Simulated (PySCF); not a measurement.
C$_{5}$H$_{6}$, charge -1, doublet, geometry from GFN2-xTB (a state made from the parent by changing its charge; the spin is typed, not shown lowest); B3LYP/6-31G, IEF-PCM(water) (PySCF).

Starting point, a job that works:

The PySCF input:
```python
from pyscf import gto, scf, dft, solvent

mol = gto.Mole()
mol.atom = '''
    C    -0.99080305    0.71543785   -0.18287880
    C     0.33227003    1.14379282   -0.14397570
    C     1.22942250   -0.02853662    0.09944066
    C     0.25174587   -1.15734865    0.19121327
    C    -1.03922501   -0.66831806    0.01868192
    H    -1.85148420    1.35813377   -0.34488808
    H     0.69548248    2.15690554   -0.26616597
    H     1.86030478    0.08444788    1.02666267
    H     1.99516515   -0.17393875   -0.71481668
    H     0.54352232   -2.18566458    0.36638168
    H    -1.94345253   -1.27004797    0.03793825
'''
mol.basis = '6-31g'
mol.charge = -1
mol.spin = 1
mol.verbose = 4
mol.build()

mf = dft.UKS(mol)
mf.xc = 'b3lyp'
mf = mf.PCM()
mf.with_solvent.method = 'IEF-PCM'
mf.with_solvent.eps = 78.3553
mf.kernel()
```

It converges to -194.08163 Eh.

Edit:
```diff
 mf.with_solvent.method = 'IEF-PCM'
-mf.with_solvent.eps = 78.3553
+mf.with_solvent.eps = 'water'
 mf.kernel()
```

Problem. What does the program do after this edit?

Solution. Eps was given the solvent's name. The program stops before any SCF cycle: `TypeError: unsupported operand type(s) for -: 'str' and 'float'`.

Edit:
```diff
 mf.xc = 'b3lyp'
-mf = mf.PCM()
-mf.with_solvent.method = 'IEF-PCM'
-mf.with_solvent.eps = 78.3553
+mf.PCM()
 mf.kernel()
```

Problem. Predict the outcome of the edited job.

Solution. mf.PCM() returns a new object, which wasn't kept. The run ends without an error, but with the wrong result: -193.98844 Eh against -194.08163 Eh for the correct input (58.48 kcal/mol).

Edit:
```diff
 mf.with_solvent.method = 'IEF-PCM'
-mf.with_solvent.eps = 78.3553
+mf.with_solvent.eps = 1.78
 mf.kernel()
```

Problem. What does the program do after this edit?

Solution. The optical dielectric constant of water was typed for the static one. The run ends without an error, but with the wrong result: -194.02859 Eh against -194.08163 Eh for the correct input (33.28 kcal/mol).
